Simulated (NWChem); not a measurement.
```json
[
 {"": "A", "SMILES": "C[O][MgH]", "formula": "CH4MgO", "geometry optimised at": "B3LYP/6-31G* (spherical d)"},
 {"": "B", "SMILES": "[Cl][GeH]([F])[Cl]", "formula": "GeHCl2F", "geometry optimised at": "PBE0/def2-SVP"},
 {"": "C", "SMILES": "ClC1CC1", "formula": "C3H5Cl", "geometry optimised at": "PBE0/def2-SVP"},
 {"": "D", "SMILES": "[SiH3][SiH](Cl)Cl", "formula": "Si2H4Cl2", "geometry optimised at": "PBE-D3(BJ)/def2-SVP"}
]
```

Rank by static isotropic polarisability, lowest first, as NWChem gives it at B3LYP/aug-cc-pVDZ. Flexible species stand in one conformer each, which need not be the lowest.

A (46.9 bohr³), C (50.1 bohr³), B (56.5 bohr³), D (86.8 bohr³)
